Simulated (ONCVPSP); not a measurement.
Plane-wave convergence, ONCV potential for lawrencium (Lr)

ONCVPSP 4.0.1 input, shortened (lines: element, Z, core and valence counts, functional; n l f; lmax; l rc ep ncon nbas qcut; lloc lpopt rc5 dvloc0; l nproj debl; icmod fcfact rcfact), Wu-Cohen, fully relativistic:

```
  Lr 103.00   14    4  -118130      upf
    1    0    2.00
    2    0    2.00
    2    1    6.00
    3    0    2.00
    3    1    6.00
    3    2   10.00
    4    0    2.00
    4    1    6.00
    4    2   10.00
    4    3   14.00
    5    0    2.00
    5    1    6.00
    5    2   10.00
    5    3   14.00
    6    0    2.00
    6    1    6.00
    6    2    1.00
    7    0    2.00
    2
    0    1.70    0.00    3    7    7.00
    1    2.50    0.00    4    8    6.90
    2    3.95    0.00    4    9    3.60
    4    4    1.15    3.00
    0    2    1.30
    1    2    1.40
    2    1    2.20
    0    0.00    0.00
```

Open shells are filled in proportion to 2j + 1.

Q: For each optimised wave give the share of its norm inside rc, the residual kinetic energy above qcut (Ha) and the cutoffs (Ha) for errors of 10, 1, 0.1 and 0.01 mHa per electron.

A:

| wave | norm inside rc | residual KE | 10 mHa | 1 mHa | 0.1 mHa | 0.01 mHa |
| --- | --- | --- | --- | --- | --- | --- |
| 6s | 0.913 | 5.8e-06 | 14.5 | 18.2 | 21.3 | 23.9 |
| 7s | 0.045 | 2.5e-06 | 11.4 | 16.4 | 20.0 | 22.9 |
| 6p j=3/2 | 0.933 | 6.9e-09 | 5.0 | 7.5 | 13.5 | 16.5 |
| p projector 2 j=3/2 | 0.076 | 5.7e-09 | 4.1 | 6.1 | 13.7 | 17.1 |
| 6p j=1/2 | 0.986 | 2.4e-09 | 8.6 | 11.3 | 13.7 | 15.9 |
| p projector 2 j=1/2 | 0.119 | 6.0e-09 | 6.2 | 8.5 | 10.5 | 12.2 |
| 6d j=5/2 | 0.697 | 2.2e-06 | 3.4 | 4.5 | 5.2 | 6.0 |
| 6d j=3/2 | 0.787 | 3.9e-06 | 3.6 | 4.7 | 5.4 | 6.2 |

The occupied waves need 18 Ha and 21 Ha for 1 and 0.1 mHa. Note: no bound ghost flagged; GHOST(+) flagged for d5/2 at 116.5 eV, s at 131.9 eV, d3/2 at 142.3 eV, p3/2 at 143.5 eV. 2 of 4 tests not solved or not reliable.

Time and hardware: the ONCVPSP run behind this took 9.5 s on one thread (processor not recorded).
